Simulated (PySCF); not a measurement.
PySCF 2.14 output of an unrestricted TPSS calculation on a single atom or ion in cc-pVDZ-X2C (9s8p6d4f1g, 100 functions), with the spin-free X2C one-electron Hamiltonian (Gaussian nucleus):

```
SCF conv_tol = 1e-09
number electrons alpha = 50  beta = 43
    J. Tao, J. P. Perdew, V. N. Staroverov, and G. E. Scuseria.,  Phys. Rev. Lett. 91, 146401 (2003)
    J. P. Perdew, J. Tao, V. N. Staroverov, and G. E. Scuseria.,  J. Chem. Phys. 120, 6898 (2004)
    J. Tao, J. P. Perdew, V. N. Staroverov, and G. E. Scuseria.,  Phys. Rev. Lett. 91, 146401 (2003)
    J. P. Perdew, J. Tao, V. N. Staroverov, and G. E. Scuseria.,  J. Chem. Phys. 120, 6898 (2004)
cycle= 1 E= -29573.3211172512  delta_E= -0.0198  |g|= 0.14  |ddm|= 0.509
cycle= 2 E= -29573.3168308866  delta_E= 0.00429  |g|= 0.196  |ddm|= 0.324
cycle= 3 E= -29573.3246218078  delta_E= -0.00779  |g|= 0.0146  |ddm|= 0.17
cycle= 4 E= -29573.3246714267  delta_E= -4.96e-05  |g|= 0.000858  |ddm|= 0.0173
cycle= 5 E= -29573.3246717045  delta_E= -2.78e-07  |g|= 7.75e-05  |ddm|= 0.00273
cycle= 6 E= -29573.3246717317  delta_E= -2.72e-08  |g|= 2.81e-05  |ddm|= 0.00126
cycle= 7 E= -29573.3246717358  delta_E= -4.08e-09  |g|= 8.91e-06  |ddm|= 0.000618
cycle= 8 E= -29573.3246717359  delta_E= -7.28e-11  |g|= 1.1e-05  |ddm|= 0.000148
converged SCF energy = -29573.3246717359  <S^2> = 15.751867  2S+1 = 8.0004667
```

The run itself started from symmetry-adapted Hartree-Fock orbitals and held the occupation by maximum overlap, on a logarithmic radial grid, so the iterations belong to that start.

Which element, charge and spin multiplicity is this?

Pu+ (plutonium, charge +1), multiplicity 8; the state was [Rn] 5f6 7s1, high-spin 8F determinant.

Spin-orbit coupling, absent here, splits the open shell strongly.
